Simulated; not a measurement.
Cr, 24 electrons, occupied as [Ar] 3d5 4s1. All-electron calculation, Dirac Kohn-Sham, LDA (Slater exchange, Perdew-Wang correlation), spin-unpolarised, spherical densities, point nucleus; open shells fill j = l - 1/2 first. Program: a radial shooting solver on a logarithmic mesh with Libxc functionals.

Unscreened Slater integrals over Kohn-Sham orbitals (hartree). Large and small components are both included. Empty in this configuration: 4p1/2.

| integral | value |
|---|---|
| F0(3d5/2,3d5/2) | 0.63791 |
| F2(3d5/2,3d5/2) | 0.27547 |
| F4(3d5/2,3d5/2) | 0.16804 |
| F0(3d5/2,3d3/2) | 0.64010 |
| F2(3d5/2,3d3/2) | 0.27655 |
| G2(3d5/2,3d3/2) | 0.27641 |
| G4(3d5/2,3d3/2) | 0.16864 |
| F0(3d5/2,4s1/2) | 0.33253 |
| G2(3d5/2,4s1/2) | 0.057017 |
| F0(3d5/2,3p3/2) | 0.75735 |
| F2(3d5/2,3p3/2) | 0.33818 |
| G1(3d5/2,3p3/2) | 0.41841 |
| G3(3d5/2,3p3/2) | 0.24894 |
| F0(3d5/2,4p1/2) | 0.23914 |
| G3(3d5/2,4p1/2) | 0.021326 |
| F0(3d3/2,3d3/2) | 0.64230 |
| F2(3d3/2,3d3/2) | 0.27764 |
| F0(3d3/2,4s1/2) | 0.33291 |
| G2(3d3/2,4s1/2) | 0.056425 |
| F0(3d3/2,3p3/2) | 0.76040 |
| F2(3d3/2,3p3/2) | 0.33999 |
| G1(3d3/2,3p3/2) | 0.42070 |
| G3(3d3/2,3p3/2) | 0.25034 |
| F0(3d3/2,4p1/2) | 0.23929 |
| G1(3d3/2,4p1/2) | 0.030611 |
| F0(4s1/2,4s1/2) | 0.26655 |
| F0(4s1/2,3p3/2) | 0.34914 |
| G1(4s1/2,3p3/2) | 0.017992 |
| F0(4s1/2,4p1/2) | 0.21219 |
| G1(4s1/2,4p1/2) | 0.12402 |
| F0(3p3/2,3p3/2) | 0.93285 |
| F2(3p3/2,3p3/2) | 0.46429 |
| F0(3p3/2,4p1/2) | 0.24558 |
| G2(3p3/2,4p1/2) | 0.0069930 |
| F0(4p1/2,4p1/2) | 0.18161 |

Run time: the calculation behind this took 0.11 s (wall time) on one thread (processor not recorded).
